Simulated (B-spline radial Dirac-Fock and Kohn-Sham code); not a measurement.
## Th: scattering cross sections and density moments

System: neutral thorium in the configuration [Rn] 6d2 7s2.

Level of theory: Dirac-Fock densities; a radial B-spline solver.

```
Sum of ⟨r⟩                          : 59.41 bohr
Sum of ⟨r²⟩                         : 114.5 bohr²
Sum of ⟨1/r⟩                        : 755.99 per bohr
Langevin diamagnetic susceptibility : -90.7 × 10⁻⁶ cm³/mol
Lamb shielding (α²/3)Σ⟨1/r⟩         : 13420 ppm
```

Coherent scattering is the Thomson cross section weighted by f₀², without anomalous dispersion; incoherent scattering is Klein-Nishina weighted by S. The Lamb formula is the non-relativistic shielding expression. Electron correlation is left out.

```
hν (keV)  coherent (b)  incoherent (b)  incoherent per electron (b)
       1          5113           1.788                       0.0199
       2          4607           4.157                       0.0462
       5          3322           10.20                        0.113
  8.0478          2465           14.78                        0.164
      10          2072           17.22                        0.191
 17.4793          1183           24.11                        0.268
      20          1007           25.74                        0.286
      30         592.8           30.46                        0.338
      50         286.7           35.19                        0.391
     100         93.81           36.97                        0.411
     200         27.98           33.62                        0.374
     500         5.181           25.30                        0.281
    1000         1.366           18.79                        0.209
```

Incoherent scattering overtakes coherent scattering between 100 and 200 keV.

Values without a named source are computed, but for edge energies of neutral atoms, which are taken from tables.
